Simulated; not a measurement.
All-electron atom: the mercury ion Hg2+ in [Xe] 4f14 5d10 (the NIST ground configuration).

Method: scalar-relativistic Kohn-Sham, revPBE, spin-polarised, spherical densities, finite nucleus; Fermi nuclear charge, rms radius 5.4648 fm; computed with a radial shooting solver on a logarithmic mesh with Libxc functionals.

Energy parts (eV):
part                       energy
total                  -533813.65
kinetic                 598872.57
electron-nucleus      -1328053.19
Hartree                 205439.79
exchange-correlation    -10072.83

Orbitals (lengths in bohr, moments of r in powers of bohr; <r^-3> diverges for s and p1/2):
| orbital | occ. | eigenvalue (eV) | <1/r> | <r^-3> | <r^2> |
|---|---|---|---|---|---|
| 1s | 2 | -83156.82 | 97.53 | - | 0.0003809 |
| 2s | 2 | -14754.94 | 22.89 | - | 0.005797 |
| 2p | 6 | -12730.05 | 20.28 | 26780 | 0.004898 |
| 3s | 2 | -3516.031 | 8.485 | - | 0.03734 |
| 3p | 6 | -2930.663 | 7.721 | 6155 | 0.03848 |
| 3d | 10 | -2313.778 | 7.259 | 759.0 | 0.03187 |
| 4s | 2 | -787.9561 | 3.642 | - | 0.1799 |
| 4p | 6 | -595.9611 | 3.284 | 1491 | 0.2056 |
| 4d | 10 | -367.8272 | 2.947 | 161.5 | 0.2327 |
| 4f | 14 | -114.9345 | 2.534 | 31.72 | 0.2811 |
| 5s | 2 | -137.1834 | 1.503 | - | 0.9133 |
| 5p | 6 | -85.6946 | 1.278 | 258.6 | 1.221 |
| 5d | 10 | -28.6997 | 0.9094 | 16.14 | 2.427 |
| 6s | 0 | -23.1871 | 0.5330 | - | 6.393 |
| 6p | 0 | -14.7655 | 0.4055 | 23.21 | 10.65 |

The highest occupied level is 5d at -28.700 eV. For comparison, the ionisation energy in NIST's Atomic Spectra Database is 34.49 eV (measured). In exact Kohn-Sham theory the highest level is minus the ionisation energy, but local and semilocal functionals leave it too shallow, through self-interaction and a potential that decays too fast; potentials with the right tail come closer. The density falls to 0.001 e/bohr^3 at r = 3.45 bohr. Summed over all electrons, <r^2> = 41.94 bohr^2, which gives a Langevin (diamagnetic) susceptibility term of -33.2 x 10^-6 cm^3/mol. The electron density at the nucleus is 2.502e+06 e/bohr^3 (large components only).

Cost: the run behind this took 0.19 s of wall time on one thread (processor not recorded).
